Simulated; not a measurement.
Reactions of C8H14O2 (`CC(=O)CC(=O)CC(C)C`).

Program: an electronic-structure code. Geometries: PBE0-D4/def2-TZVP. ΔE: electronic, gas phase. CCSD(T)/CBS adds triple-zeta CCSD(T) − MP2 to the extrapolated MP2 energy (def2 sets, frozen cores). This one scheme is used for every species. Functionals use def2-TZVPP. Triplets are unrestricted, without spin–orbit coupling. Each species was taken in one conformer, which may not be the lowest.

| reaction | CCSD(T)/CBS(def2) (eV) |
| --- | --- |
| `CC(=O)CC(=O)CC(C)C` + H–F → `CC(C)CF` + `CC(=O)CC=O` | 0.81 |
| `CC(=O)CC(=O)CC(C)C` + H₂ → `CC(=O)CC=O` + `CC(C)C` | -0.25 |
| `CC(=O)CC(=O)CC(C)C` → `CC(=O)CC(=O)C(C)C` + `[CH2]` (triplet) | 4.52 |
| `CC(=O)CC(=O)CC(C)C` + HCl → `CC(C)CCl` + `CC(=O)CC=O` | ? |

(1) Fill in the missing values. (Best estimate.)

Largest T1 diagnostic: 0.015, for `CC(=O)CC=O`.

Results:

(1) Computed: `CC(=O)CC(=O)CC(C)C` + HCl → `CC(C)CCl` + `CC(=O)CC=O`: +0.53 eV.

Wall times of runs on species here: PBE0-D4/def2-TZVP vibrational analysis (8 runs), 0.15 s to 5 min each. They ran on 2 to 4 threads of various AMD EPYC, Arm Neoverse and Intel Xeon processors (where recorded). Some shared hosts; development build.
